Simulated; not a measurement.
## Cost against result

Saddle point of CH₅InOS, singlet (CH₅InOS ([CH3][In]([OH])[SH]) → CH₃InS ([CH3][In][S]) + H₂O (still joined by a long In–O bond); bonds formed: O2–H4; bonds broken: S3–H4; bonds weakened to dative contacts: In1–O2), PBE0-D4/def2-TZVP structure:

```
9
angstrom
In -0.4591 -0.4826 0.0606
O -0.0476 0.2549 -1.9204
S -1.6277 -1.9310 -1.2801
H -0.7963 -0.8362 -2.0938
C 0.4137 0.5410 1.6919
H 0.8114 0.2891 -2.3507
H -0.0288 0.2129 2.6308
H 0.2489 1.6100 1.5575
H 1.4855 0.3417 1.7042
```

Barriers are electronic and count from the start structure reached by relaxing down the imaginary mode.

Computed with an electronic-structure code (basis: as named in each row); correlated methods freeze the cores. Filled d shells of the heavier atoms are correlated. Core potentials replace the inner electrons of the atoms past krypton. The def2 sets are not built for correlating such inner shells, so the correlated values are less sure here. B3LYP uses VWN-RPA correlation. Extrapolation: Hartree–Fock as exp(−7.88 √X), correlation as X^−2.97.

Times are rough, for one single point on 4 threads of a shared host (Arm Neoverse V1).

The estimate by CCSD(T) at an estimated basis limit (MP2 extrapolated from triple and quadruple zeta, plus CCSD(T) − MP2 in triple zeta) is 91.1 kJ/mol.

| method | basis | time (s) | barrier (kJ/mol) | method less estimate |
| --- | --- | --- | --- | --- |
| SPW92 | def2-SVP | under 1 | 33.5 | -57.6 |
| PBE-D4 | def2-SVP | under 1 | 55.8 | -35.4 |
| PBE0-D4 | def2-SVP | 1 | 70.2 | -20.9 |
| SPW92 | def2-TZVPP | 1 | 44.2 | -46.9 |
| PBE-D4 | def2-TZVPP | 2 | 65.7 | -25.4 |
| BLYP-D4 | def2-TZVPP | 2 | 77.0 | -14.1 |
| B3LYP-D4 | def2-TZVPP | 3 | 87.3 | -3.8 |
| BHLYP-D4 | def2-TZVPP | 3 | 104.7 | 13.6 |
| PBE0-D4 | def2-TZVPP | 3 | 79.9 | -11.2 |
| CAM-B3LYP-D4 | def2-TZVPP | 3 | 94.4 | 3.3 |
| r2SCAN-D4 | def2-TZVPP | 5 | 75.1 | -16.1 |
| wB97M-V | def2-SVP | 6 | 82.7 | -8.4 |
| CCSD(T) | def2-SVP | 6 | 96.6 | 5.5 |
| r2SCAN0-D4 | def2-TZVPP | 6 | 84.7 | -6.4 |
| B2PLYP | def2-TZVPP | 6 | 89.0 | -2.1 |
| PBE-QIDH | def2-TZVPP | 6 | 88.2 | -2.9 |
| RPA on PBE | def2-TZVPP | 6 | 94.0 | 2.9 |
| wB97X-V | def2-TZVPP | 8 | 98.7 | 7.6 |
| B97M-V | def2-TZVPP | 9 | 86.5 | -4.6 |
| wB97M-V | def2-TZVPP | 10 | 93.5 | 2.4 |
| MP2 | def2-QZVPP | 18 | 83.2 | -7.9 |
| CCSD(T) | def2-TZVPP | 150 | 93.8 | 2.7 |

All methods are single points on the PBE0-D4 structures.

T1 diagnostic: at most 0.016.

Labels in which every atom is bracketed show which atoms are joined, not bond orders.
